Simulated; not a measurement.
The gradient vanishes at this geometry of SiH(Me)3.

```xyz
14

Si     0.0553     0.2100     0.4388
C     -0.9158     1.3732    -0.6641
C      1.7517    -0.1113    -0.2900
C     -0.8731    -1.4030     0.6591
H      0.2241     0.8507     1.7774
H     -1.0618     0.9387    -1.6575
H     -1.9033     1.5859    -0.2461
H     -0.3967     2.3267    -0.7915
H      2.3399    -0.7751     0.3491
H      1.6712    -0.5825    -1.2741
H      2.3149     0.8177    -0.4115
H     -1.0176    -1.9049    -0.3022
H     -1.8600    -1.2371     1.0989
H     -0.3288    -2.0889     1.3135
```
Charge 0, spin multiplicity 1.

Problem. Minimum or saddle, according to r2SCAN/def2-TZVP, unrestricted?

Solution. Minimum. Harmonic wavenumbers (cm⁻¹): 150, 169, 169, 202, 202, 240, 610, 610, 622, 671, 712, 712 (the lowest ones). No other multiplicity that converged ends lower. At this point <S²> = 0.00.
